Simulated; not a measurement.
Isomers of C2H7AlSi, relaxed with PBE0-D4/def2-TZVP; electronic energies, one conformer each and not always the lowest. Functionals use def2-TZVPP; CBS adds triple-zeta CCSD(T) − MP2 to the MP2 limit of def2-TZVPP and def2-QZVPP.

Task: Order them by energy at frozen-core CCSD(T)/CBS, lowest first. (Best estimate.)
A. `[CH3][Al]1[CH2][SiH2]1`
B. `C[SiH]1[CH2][AlH]1`
C. `C[CH]1[AlH][SiH2]1`
D. `[CH2]1C[SiH2][AlH]1`
E. `[AlH2][CH]1C[SiH2]1`
F. `[CH2]1[AlH][CH2][SiH2]1`

Result: F (0.0 kcal/mol), D (20.7 kcal/mol), A (24.2 kcal/mol), B (26.1 kcal/mol), E (29.2 kcal/mol), C (38.4 kcal/mol).

Task: How do PBE0-D4, B3LYP, ωB97M-V, B2PLYP place them (kcal/mol, against `[CH2]1[AlH][CH2][SiH2]1`)? (Best estimate.)

Result: Computed: 
```json
{"isomer": "`C[SiH]1[CH2][AlH]1`", "PBE0-D4": "24.3", "B3LYP": "24.3", "ωB97M-V": "27.3", "B2PLYP": "25.6"}
{"isomer": "`[AlH2][CH]1C[SiH2]1`", "PBE0-D4": "29.5", "B3LYP": "28.3", "ωB97M-V": "29.8", "B2PLYP": "28.9"}
{"isomer": "`[CH2]1C[SiH2][AlH]1`", "PBE0-D4": "18.8", "B3LYP": "19.7", "ωB97M-V": "21.9", "B2PLYP": "20.7"}
{"isomer": "`C[CH]1[AlH][SiH2]1`", "PBE0-D4": "36.4", "B3LYP": "36.5", "ωB97M-V": "40.0", "B2PLYP": "38.0"}
{"isomer": "`[CH3][Al]1[CH2][SiH2]1`", "PBE0-D4": "22.5", "B3LYP": "21.6", "ωB97M-V": "25.3", "B2PLYP": "23.3"}
```

B3LYP here is the variant with VWN-RPA as its local correlation; programs differ in this.

Wall times of runs on species here (11 atoms): PBE0-D4/def2-TZVPP single point (6 runs), 2.9 to 5.5 s each; wB97M-V/def2-TZVPP single point (6 runs), 11 to 20 s each; PBE0-D4/def2-TZVP relaxation (6 runs), 17 s to 2 min each; CCSD(T)/def2-TZVPP single point (6 runs), 4.2 to 8.8 min each. They ran on 2 to 4 threads of various AMD EPYC and Arm Neoverse processors (where recorded). Some hosts were shared, and the program was a development build.
